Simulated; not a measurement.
Reactions of C2H8SSi2, SMILES `[SiH3][SiH2]CC=S`.

Gas-phase electronic energies from the program, PBE0-D4/def2-TZVP geometries. CCSD(T)/CBS is the MP2 limit (def2-TZVPP, def2-QZVPP) plus CCSD(T) − MP2 in def2-TZVPP, frozen cores. This one scheme is used for every species, atoms too. Open shells (•) are unrestricted, without spin–orbit coupling. Spin–orbit coupling would lower the free atoms: a little for C, S, Si. For Ge, Se outer-core shells are correlated without core-valence functions, so the limit isn't a true one: a few kJ/mol of doubt a bond, and 10 to 20 or more in all where bonds break to atoms. Scalar relativity is left out up to krypton. One conformer a species, not always the lowest.

```json
{"reaction": "`[SiH3][SiH2]CC=S` + CH₄ → `C[SiH2]CC=S` + SiH₄", "CCSD/CBS(def2) (kJ/mol)": "5", "CCSD(T)/CBS(def2) (kJ/mol)": "8"}
{"reaction": "`[SiH3][SiH2]CC=S` + `O[SiH2]F` → `F[SiH2]O[SiH3]` + `[SiH3]CC=S`", "CCSD/CBS(def2) (kJ/mol)": "-104", "CCSD(T)/CBS(def2) (kJ/mol)": "-98"}
{"reaction": "`[SiH3][SiH2]CC=S` + H₂ → `[SiH3]CC=S` + SiH₄", "CCSD/CBS(def2) (kJ/mol)": "-22", "CCSD(T)/CBS(def2) (kJ/mol)": "-16"}
{"reaction": "`[SiH3][SiH2]CC=S` + `O[SiH2]O` → `O[SiH2]O[SiH2][SiH3]` + `CC=S`", "CCSD/CBS(def2) (kJ/mol)": "-97", "CCSD(T)/CBS(def2) (kJ/mol)": "-92"}
{"reaction": "`[SiH3][SiH2]CC=S` + `CC(C)S` → `CC(C)S[SiH3]` + `[SiH3]CC=S`", "CCSD/CBS(def2) (kJ/mol)": "-52", "CCSD(T)/CBS(def2) (kJ/mol)": "-51"}
{"reaction": "`[SiH3][SiH2]CC=S` + `[SiH3]S` → `[SiH3]SCC=S` + `[SiH3][SiH3]`", "CCSD/CBS(def2) (kJ/mol)": "52", "CCSD(T)/CBS(def2) (kJ/mol)": "51"}
{"reaction": "`[SiH3][SiH2]CC=S` + `NC(Cl)=[Se]` → `[SiH3]NC(Cl)=[Se]` + `[SiH3]CC=S`", "CCSD/CBS(def2) (kJ/mol)": "-45", "CCSD(T)/CBS(def2) (kJ/mol)": "-44"}
{"reaction": "`[SiH3][SiH2]CC=S` → 2 C• + 8 H• + S• + 2 Si•", "CCSD/CBS(def2) (kJ/mol)": "4322", "CCSD(T)/CBS(def2) (kJ/mol)": "4386"}
{"reaction": "`[SiH3][SiH2]CC=S` + `OCF` → `FCO[SiH2][SiH3]` + `CC=S`", "CCSD/CBS(def2) (kJ/mol)": "-74", "CCSD(T)/CBS(def2) (kJ/mol)": "-70"}
{"reaction": "`[SiH3][SiH2]CC=S` + `[SH][GeH3]` → `[SiH3][SiH2][S][GeH3]` + `CC=S`", "CCSD/CBS(def2) (kJ/mol)": "-63", "CCSD(T)/CBS(def2) (kJ/mol)": "-62"}
```

Largest T1 diagnostic: 0.016, for `CC=S`.

Wall-clock times of runs on species here (2 to 15 atoms): PBE0-D4/def2-TZVPP single point (22 runs), 0.05 to 6.5 s each on 2 to 4 threads, plus one NVIDIA H100 GPU for one of the runs; PBE0-D4/def2-TZVP relaxation (22 runs), 0.15 to 70 s each on 2 to 4 threads, plus one NVIDIA H100 GPU for one of the runs; MP2/def2-QZVPP single point (19 runs), 4 to 52 s each on 2 to 4 threads, plus one NVIDIA H100 GPU for one of the runs; CCSD(T)/def2-TZVPP single point (22 runs), 0.1 s to 6 min each on 2 to 4 threads, plus one NVIDIA H100 GPU for one of the runs. They ran on various AMD EPYC, Arm Neoverse and Intel Xeon processors (where recorded). Some hosts and some GPUs were shared, so the times are rough. The program was a development build.
